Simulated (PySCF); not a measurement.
C2H5BBrP.
Atom-mapped SMILES: `[CH2:1]=[CH:2][B:3]([PH2:4])[Br:5]`

The computed photoelectron lines, unassigned: B 1s: 196.42 eV; C 1s: 290.41 (area 1), 290.63 (area 1) eV; P 1s: 2149.86 eV; P 2p3/2: 136.32 eV.

Computed, not measured: delta-SCF UKS SCAN, pcX-2 on the ionised atom, pcseg-1 elsewhere, spin-free X2C in PySCF. Geometry: PBE0-D3(BJ)/def2-SVP, one conformer, isolated molecule.

Task: Order the carbon atoms by C 1s binding energy.

Result: 290.41 eV: C2 (alkene CH carbon); 290.63 eV: C1 (terminal =CH2 carbon). The 2 C 1s values lie within 0.22 eV of each other; Gaussian lines of 0.5 eV full width would blend them into one maximum.

Bonded neighbours of each site: C1: C (double bond) and 2 H; C2: C (double bond), H and B; B3: Br, C and P; P4: 2 H and B.

Task: Express the binding energy of B 1s of B3 in atomic units and per mole.

Result: 196.42 eV = 7.2183 Eh = 18952 kJ/mol.

Spin–orbit coupling isn't in the SCF: each 2p doublet comes from a relaxed spin-free hole plus a matrix of the shell (mean-field spin–orbit coupling and the ground-state 2p splitting), with 2p3/2 averaged over its two sublevels. 2p1/2 minus 2p3/2 (ligand field included): P 0.89 eV. No level of bromine is listed.

Hardware: an Arm Neoverse V1 with one thread, shared host. Cost: 29 s wall.

The values belong to the conformer `[CH2:1]=[CH:2][B:3]([PH2:4])[Br:5]`: C1–C2–B3–P4 179°, H–P4–B3–C2 -143°, H–P4–B3–C2 -43°.
